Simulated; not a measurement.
Minus the highest occupied eigenvalue as an estimate of the ionisation energy, In20+ to In39+. The LB94 potential has the -1/r tail that LDA and GGA lack but no energy functional. Method: scalar-relativistic Kohn-Sham, LB94 model potential, spin-polarised, spherical densities, finite nucleus; open shells are filled with parallel spins first (spin-orbit coupling, left out, can overturn this in heavy ions); Fermi nuclear charge, rms radius 4.6156 fm; computed with a radial shooting solver on a logarithmic mesh with Libxc functionals.

species  configuration     HOMO  -e(HOMO) (eV)  <r> (bohr)  IE, NIST (eV)       kind
In20+    [Ar] 3d10 4s1    4s up         602.69       0.727          593.4  semi-emp.
In21+        [Ar] 3d10       3d         1039.3       0.315           1043     theory
In22+         [Ar] 3d9  3d down         1107.5       0.310           1109     theory
In23+         [Ar] 3d8  3d down         1177.2       0.306           1181     theory
In24+         [Ar] 3d7  3d down         1248.3       0.302           1255     theory
In25+         [Ar] 3d6  3d down         1320.6       0.297           1328     theory
In26+         [Ar] 3d5    3d up         1410.0       0.293           1413     theory
In27+         [Ar] 3d4    3d up         1486.5       0.289           1496     theory
In28+         [Ar] 3d3    3d up         1564.4       0.285           1575     theory
In29+         [Ar] 3d2    3d up         1643.5       0.281           1659     theory
In30+         [Ar] 3d1    3d up         1723.9       0.278           1738     theory
In31+             [Ar]       3p         1974.3       0.310           1961  semi-emp.
In32+     [Ne] 3s2 3p5  3p down         2047.7       0.307           2029  semi-emp.
In33+     [Ne] 3s2 3p4  3p down         2121.7       0.304           2111  semi-emp.
In34+     [Ne] 3s2 3p3    3p up         2208.1       0.302           2207  semi-emp.
In35+     [Ne] 3s2 3p2    3p up         2284.2       0.300           2317  semi-emp.
In36+     [Ne] 3s2 3p1    3p up         2360.9       0.297           2373  semi-emp.
In37+         [Ne] 3s2       3s         2561.0       0.305           2555  semi-emp.
In38+         [Ne] 3s1    3s up         2640.3       0.303         2628.8  semi-emp.
In39+             [Ne]       2p         6160.7       0.110           6126  semi-emp.

Reference values: NIST Atomic Spectra Database (exp. = measured, semi-emp. = semi-empirical, theory = theoretical value adopted there). Open shells are spherical and high-spin; term and fine-structure splittings are not resolved. Spin-orbit splitting is averaged out at the scalar-relativistic level.

Time and hardware: 20 timed runs behind this took 0.08 to 0.15 s of wall time each (median 0.12 s), on one thread (processor not recorded).
